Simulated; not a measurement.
`NC1(F)N[SiH2]1` and `FC1N[SiH2]1` differ in one atom or group.

PBE0-D4/def2-TZVP geometries, multiplicity 1. Each molecule was computed in one conformer, which needn't be the lowest.

| property | `NC1(F)N[SiH2]1` |
| --- | --- |
| LUMO energy (PBE/def2-TZVPP) / eV | -1.28 |
| size of the dipole moment (PBE/def2-TZVPP) / D | 1.81 |
| LUMO energy (PBE0/def2-TZVPP) / eV | -0.46 |
| HOMO–LUMO gap (B3LYP/def2-TZVPP) / eV | 6.33 |
| size of the dipole moment (ωB97M-V/def2-TZVPP) / D | 1.96 |
| HOMO energy (PBE/def2-TZVPP) / eV | -5.95 |

Q: Give the same properties after the change, and the shifts. (An estimate is asked.)

A: The calculation gave: 
```
                                          property  `FC1N[SiH2]1`  shift
                 LUMO energy (PBE/def2-TZVPP) / eV          -1.29  -0.01
    size of the dipole moment (PBE/def2-TZVPP) / D           2.39   0.58
                LUMO energy (PBE0/def2-TZVPP) / eV          -0.46   0.00
             HOMO–LUMO gap (B3LYP/def2-TZVPP) / eV           6.63   0.30
size of the dipole moment (ωB97M-V/def2-TZVPP) / D           2.63   0.67
                 HOMO energy (PBE/def2-TZVPP) / eV          -6.25  -0.30
```

The zero-point energy changes by -44.6 kJ/mol with -6 modes. Dipoles are sizes alone; their direction can turn.

Positive LUMOs are unbound, so they and the gaps depend on the basis.

B3LYP here is the variant with VWN-RPA as its local correlation; programs differ in this.

Wall-clock times of runs on species here (8 to 10 atoms): PBE0-D4/def2-TZVPP single point (2 runs), 2.7 to 3.7 s each; B97M-V/def2-TZVPP single point (2 runs), 6 to 9.5 s each; PBE0-D4/def2-TZVP relaxation (2 runs), 24 to 71 s each; PBE0-D4/def2-TZVP vibrational analysis (2 runs), 98 s to 2 min each. They ran on 2 to 4 threads of Arm Neoverse V1 or Intel Xeon Platinum 8259CL. The hosts were shared, so the times are rough. The program was a development build.
